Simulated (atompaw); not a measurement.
## Pseudopotential generation for Fe (Z = 26): PAW (atompaw), PBE, scalar-relativistic.

Fe, PAW, made with atompaw 4.2.0.5 (PBE, scalar-relativistic). Core [Ar], reference 3d6 4s1.75 4p0.25. Waves: 4s (bound): rc 3.00 bohr; 4s channel at 3.25 Ry: rc 3.00 bohr; 4p (bound): rc 3.00 bohr; 4p channel at 5.2 Ry: rc 3.00 bohr; 3d (bound): rc 1.70 bohr; 3d channel at 0.3 Ry: rc 1.70 bohr. Local part: bessel scheme, radius 2.30 bohr. Core correction: smooth core density matched at 1.60 bohr. Augmentation charge: sinc compensation charge, radius 2.70 bohr; PAW radius 3.00 bohr; waves and projectors: custom rrkj gramschmidtortho.

All-electron outer shells of the reference configuration (PBE, scalar-relativistic, ld1.x):

| shell | level (eV) | outermost node (bohr) | outermost maximum (bohr) |
| --- | --- | --- | --- |
| 3s | -94.48 | 0.33 | 0.70 |
| 3p | -60.51 | 0.30 | 0.72 |
| 3d | -7.96 | – | 0.71 |
| 4s | -5.59 | 1.00 | 2.41 |
| 4p | -1.55 | 1.10 | 3.29 |

Results:

```
Cutoffs needed                                           : 35 Ry and 60 Ry (the cutoffs (Ry, on a coarse ladder) from which the occupation-weighted sum of valence levels, in a spherical-Bessel basis at the reference potential, stays within 10 and 1 mRy of its value at 400 Ry)
Ghost test                                               : no extra level below or beside the all-electron valence levels (s, p, d, f tested) (spherical-Bessel basis up to 400 Ry, 20 bohr box)
Lowest eigenvalue of the overlap operator                : 0.16 (s channel)
Overlap eigenvalues printed by atompaw (projector basis) : 0.0341, 0.0963, 0.589, 3.33, 4.38, 17.1
Share of each valence orbital outside the PAW sphere     : 4s 42 %, 4p 74 %, 3d 2 %
```

Generation and tests took about 5.7 s on one core of a shared server CPU.
